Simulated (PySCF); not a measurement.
Work out the structure from these simulated measurements.

Formula: C6H14Ge.

| Quantity | Value |
| --- | --- |
| Rotational structure | rotational constants A, B, C: 4.126, 0.951, 0.819 GHz [PBE0-D3(BJ)/def2-SVP] |
| Triplet | lowest triplet excitation (Tamm–Dancoff): 7.39 eV [TDA CAM-B3LYP/def2-SVPD] |
| 13C NMR | chemical shifts (computed TMS as zero) by class: 33.5 (2 C), 28.7 (1 C), 26.9 (2 C), -5.9 (1 C) ppm [GIAO B97-2/pcSseg-1] |
| 1H NMR | chemical shifts (computed TMS as zero) by class: 3.87 (2 H), 1.74 (2 H), 1.67 (2 H), 1.51 (2 H), 1.06 (2 H), 0.76 (1 H), 0.25 (3 H) ppm [GIAO B97-2/pcSseg-1] |
| UV, first state | lowest singlet excitation: 7.56 eV (164 nm, f = 0.013) [TDDFT CAM-B3LYP/def2-SVPD] |
| Dipole | 0.78 D [CAM-B3LYP/def2-SVPD] |
| NMR, other nuclei | isotropic shieldings of nuclei other than C and H, by class: 1434 (1 Ge) ppm [GIAO B97-2/pcSseg-1] |

Electronic properties: PySCF, gas phase, density fitting. Levels stand in brackets. The structure is a single PBE0-D3(BJ)/def2-SVP conformer in the gas phase; no vibrational or solvent corrections. Relativistic effects, spin–orbit coupling among them, are left out although an element past zinc is present. NMR values are class means; diastereotopic atoms form classes of their own.

Question: Give a SMILES that accounts for the data.

Answer: Numbering: `[CH3:1][GeH2:2][CH:3]1[CH2:4][CH2:5][CH2:6][CH2:7]1`. 6 carbons fall into 4 classes; from least to most shielded: ring CH2 carbon [C4/C7] (33.5 ppm, 2 C), ring sp3 carbon bound to germanium [C3] (28.7 ppm), ring CH2 carbon [C5/C6] (26.9 ppm, 2 C), chain sp3 carbon bound to germanium [C1] (-5.9 ppm). Hydrogen classes from least to most shielded: 2 H on a germanium bonded to 2 C and 2 H, Ge2 (3.87 ppm), 2 H on 2 ring CH2 carbons, C4/C7 (1.74 ppm), 2 H on 2 ring CH2 carbons, C5/C6 (1.67 ppm), 2 H on 2 ring CH2 carbons, C5/C6 (1.51 ppm), 2 H on 2 ring CH2 carbons, C4/C7 (1.06 ppm), 1 H on an sp3 carbon bound to germanium, C3 (0.76 ppm), 3 H on an sp3 carbon bound to germanium, C1 (0.25 ppm). The other shieldings belong to: 1434 ppm, germanium bonded to 2 C and 2 H [Ge2]. The optimised geometry has point group C1 and is an asymmetric top. Structure: `[CH3][GeH2][CH]1CCCC1`. Computed isomers that give other values at the same levels: `C=C(C)[C@@H](C)[CH2][GeH3]` (lowest singlet excitation: 6.96 eV (178 nm, f = 0.016)); `C[CH](C)[GeH]1[CH2]C[CH2]1` (rotational constant A: 3.322 GHz; this holds for the one conformer computed); `CC[C@@H]1C[CH2][Ge@H]1[CH3]` (lowest singlet excitation: 6.91 eV (179 nm, f = 0.037)). The assignments are read from this structure; whether some other isomer fits the data as well wasn't checked. NMR values of atoms bound to Ge lack the spin–orbit term that these neighbours bring.

Wall times with 21 atoms in the input: B97-2/pcSseg-1 NMR shielding, 39 s; PBE0-D3(BJ)/def2-SVP geometry optimisation (2 runs), 2 to 2.7 min each; TDDFT CAM-B3LYP/def2-SVPD (3 runs), 4.9 to 12 min each. They ran on one thread of various Arm Neoverse processors (where recorded). The times give a sense of scale, and aren't a controlled comparison. Some hosts were shared, so the times are rough.
